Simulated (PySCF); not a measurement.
This PySCF input asks for the NMR shieldings of SMILES C#C[Si@H]([SiH3])CBr, C₃H₇BrSi₂; the geometry comes from GFN2-xTB.

```python
import basis_set_exchange as bse
import numpy as np
from pyscf import gto, dft
from pyscf.prop import nmr

atoms = """
C    -1.470166    2.494457   -0.827612
C    -0.980301    1.549925   -0.266610
Si   -0.171153    0.113639    0.583052
Si    2.106956   -0.075613    0.177780
C    -1.128654   -1.383696   -0.155009
Br   -0.598956   -3.021124    0.778273
H    -1.911182    3.317797   -1.312908
H    -0.600142    0.182274    1.990935
H     2.869089    0.154917    1.406067
H     2.464018   -1.399147   -0.338387
H     2.531849    0.919526   -0.810273
H    -2.206156   -1.301551   -0.035798
H    -0.909589   -1.550918   -1.207239
"""
names = dict.fromkeys(["C", "Si", "Br", "H"], "pcSseg-1")
basis = {el: gto.basis.parse(bse.get_basis(n, elements=[el], fmt="nwchem")) for el, n in names.items()}
mol = gto.M(atom=atoms, basis=basis, charge=0, verbose=0)
mf = dft.RKS(mol, xc="PBE0")
mf.grids.level = 2
mf.grids.alignment = dft.numint.BLKSIZE   # the property module wants whole blocks of grid points
mf.conv_tol = 1e-9
mf.kernel()

calc = nmr.RKS(mf)   # GIAO
C = mf.mo_coeff
Co = C[:, mf.mo_occ > 0]
resp = mf.gen_response(singlet=True, hermi=2)
def vind(x):   # induced exchange potential for any number of trial vectors
    d = np.einsum("pi,xij,qj->xpq", C, 2 * x.reshape(-1, C.shape[1], Co.shape[1]), Co, optimize=True)
    return np.einsum("xpq,pi,qj->xij", resp(d - d.transpose(0, 2, 1)), C, Co, optimize=True).ravel()
mo1, _ = nmr.rhf.solve_mo1(calc, with_cphf=vind)
sigma = calc.kernel(mo1)
for i, s in enumerate(sigma):   # ppm
    w = np.linalg.eigvalsh((s + s.T) / 2)
    print("%2d %-2s iso %8.1f  s11 %8.1f  s22 %8.1f  s33 %8.1f" % (i, mol.atom_pure_symbol(i), w.mean(), *w))
```

Question: What are the results?

Answer: 
```
 0 C  iso     80.7  s11     -1.0  s22      0.9  s33    242.2
 1 C  iso     99.5  s11      0.7  s22      6.2  s33    291.6
 2 Si iso    414.8  s11    381.4  s22    417.4  s33    445.7
 3 Si iso    462.3  s11    449.7  s22    460.8  s33    476.5
 4 C  iso    160.9  s11    138.5  s22    149.6  s33    194.6
 5 Br iso   2451.6  s11   2122.1  s22   2191.2  s33   3041.4
 6 H  iso     29.6  s11     24.5  s22     24.7  s33     39.7
 7 H  iso     27.1  s11     23.4  s22     26.1  s33     31.7
 8 H  iso     28.1  s11     24.8  s22     25.6  s33     34.1
 9 H  iso     28.0  s11     23.6  s22     28.0  s33     32.4
10 H  iso     28.1  s11     24.5  s22     26.1  s33     33.7
11 H  iso     28.6  s11     21.2  s22     28.1  s33     36.5
12 H  iso     28.9  s11     22.7  s22     27.9  s33     36.1
```

These numbers come from an equivalent density-fitted implementation of the same equations, which agrees with the script to about 0.01 ppm for H and up to a few tenths of a ppm for heavy atoms, so last digits may differ.

Relativistic effects, spin–orbit coupling among them, are left out; they matter for Br and for the light atoms bonded to it.

Size and cost of the density-fitted run: 175 basis functions, 52 s wall time on 1 thread of an Arm Neoverse N1, shared host; peak memory 0.84 GiB.
